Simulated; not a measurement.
Input (B3LYP-D3(BJ)/def2-TZVP):

Input:
```yaml
crystal:
  periodic: [false, false, false]
  atoms:
    - {symbol: Zr, position_ang: [-0.25484661, -0.44449841, -0.38892745]}
    - {symbol: O, position_ang: [1.24664051, 0.46592401, -0.75872032]}
    - {symbol: O, position_ang: [-1.00684837, 0.02151690, 1.17228502]}
basis:
  gaussian:
    orbitals: def2-TZVP
hamiltonian:
  xc: b3lyp
  dispersion: d3bj
total_charge: -1
magnetization: {spin_polarized: true, initial_magnetization: 1}
relax: {f_tol: 0.002, max_steps: 150}
```

Output:

```
Functional definition: B3LYP
integrals: 0.03 GiB planned
657 factors; their error is unknown
mean field: 0.35 GiB planned
mean field evaluation 1: about -5375.3764 eV, gradient 3.2e1 eV
mean field evaluation 2: about -5238.1873 eV, gradient 1.8e2 eV
mean field evaluation 4: about -5379.3467 eV, gradient 3.5e0 eV
mean field evaluation 8: about -5379.4386 eV, gradient 1.2e-1 eV
mean field evaluation 16: about -5379.4388 eV, gradient 4.8e-5 eV
mean field -5379.43879632 eV, -197.6907294503 hartree, gradient 4.7e-5 eV, S^2 0.751858; 0 other end points of the search recorded, 0 dependent functions left out
the calculation of the forces begins
reference -5379.43900240 eV, -197.6907370233 hartree; 15, 14 occupied and 87, 88 virtual orbitals, 657 factors
relax step   1: F+E_penalty+E_count = -5379.52090249 eV  Δ(F+E_penalty+E_count) = +0.000e0 eV  max|allowed force component| = 9.671e-1 eV/Å  Δτ_max = 0.0000 Å  (34 SCF iters, accepted)
these checks for a lower state are left out or cut short: starts, cluster_reference, orbital_swaps, neighbouring_geometries, increment
integrals: 0.03 GiB planned
657 factors; their error is unknown
mean field: 0.35 GiB planned
mean field -5379.45915930 eV, -197.6914777757 hartree, gradient 1.4e-5 eV, S^2 0.752220; 0 other end points of the search recorded, 0 dependent functions left out
the calculation of the forces begins
reference -5379.45936530 eV, -197.6914853461 hartree; 15, 14 occupied and 87, 88 virtual orbitals, 657 factors
relax step   2: F+E_penalty+E_count = -5379.54167235 eV  Δ(F+E_penalty+E_count) = -2.077e-2 eV  max|allowed force component| = 3.810e-1 eV/Å  Δτ_max = 0.0585 Å  (42 SCF iters, accepted)
these checks for a lower state are left out or cut short: starts, cluster_reference, orbital_swaps, neighbouring_geometries, increment
integrals: 0.03 GiB planned
657 factors; their error is unknown
mean field: 0.35 GiB planned
mean field evaluation 32: about -5379.4672 eV, gradient 4.0e-4 eV
mean field -5379.46717975 eV, -197.6917725219 hartree, gradient 1.1e-5 eV, S^2 0.752100; 0 other end points of the search recorded, 0 dependent functions left out
the calculation of the forces begins
reference -5379.46738619 eV, -197.6917801085 hartree; 15, 14 occupied and 87, 88 virtual orbitals, 657 factors
relax step   3: F+E_penalty+E_count = -5379.54944864 eV  Δ(F+E_penalty+E_count) = -7.776e-3 eV  max|allowed force component| = 1.935e-2 eV/Å  Δτ_max = 0.0233 Å  (36 SCF iters, accepted)
these checks for a lower state are left out or cut short: starts, cluster_reference, orbital_swaps, neighbouring_geometries, increment
integrals: 0.03 GiB planned
657 factors; their error is unknown
mean field: 0.35 GiB planned
mean field -5379.46719869 eV, -197.6917732181 hartree, gradient 5.2e-5 eV, S^2 0.752103; 0 other end points of the search recorded, 0 dependent functions left out
the calculation of the forces begins
reference -5379.46740516 eV, -197.6917808057 hartree; 15, 14 occupied and 87, 88 virtual orbitals, 657 factors
relax step   4: F+E_penalty+E_count = -5379.54946090 eV  Δ(F+E_penalty+E_count) = -1.226e-5 eV  max|allowed force component| = 5.552e-3 eV/Å  Δτ_max = 0.0005 Å  (27 SCF iters, accepted)
these checks for a lower state are left out or cut short: starts, cluster_reference, orbital_swaps, neighbouring_geometries, increment
integrals: 0.03 GiB planned
657 factors; their error is unknown
mean field: 0.35 GiB planned
mean field -5379.46720425 eV, -197.6917734222 hartree, gradient 3.2e-5 eV, S^2 0.752104; 0 other end points of the search recorded, 0 dependent functions left out
the calculation of the forces begins
reference -5379.46741073 eV, -197.6917810102 hartree; 15, 14 occupied and 87, 88 virtual orbitals, 657 factors
relax step   5: F+E_penalty+E_count = -5379.54946229 eV  Δ(F+E_penalty+E_count) = -1.390e-6 eV  max|allowed force component| = 5.282e-5 eV/Å  Δτ_max = 0.0003 Å  (26 SCF iters, accepted)
integrals: 0.03 GiB planned
657 factors; their error is unknown
mean field: 0.35 GiB planned
mean field evaluation 64: about -5379.4672 eV, gradient 5.4e-5 eV
mean field -5379.46720425 eV, -197.6917734222 hartree, gradient 3.2e-5 eV, S^2 0.752104; 1 other end points of the search recorded, 0 dependent functions left out
the calculation of the forces begins
reference -5379.46741073 eV, -197.6917810102 hartree; 15, 14 occupied and 87, 88 virtual orbitals, 657 factors
Total energy: -5379.54966877 eV, -197.6948039374 hartree
Atom 0 at    -0.268211    -0.469042    -0.410172 Å, force     0.000029     0.000053     0.000046 eV/Å
Atom 1 at     1.243316     0.476222    -0.739523 Å, force    -0.000005    -0.000025    -0.000031 eV/Å
Atom 2 at    -0.990160     0.035762     1.174332 Å, force    -0.000023    -0.000028    -0.000015 eV/Å
Dipole moment:    -0.239990    -0.440746    -0.381503 e Å
```

The spin state was set by rule; other spins were not relaxed.
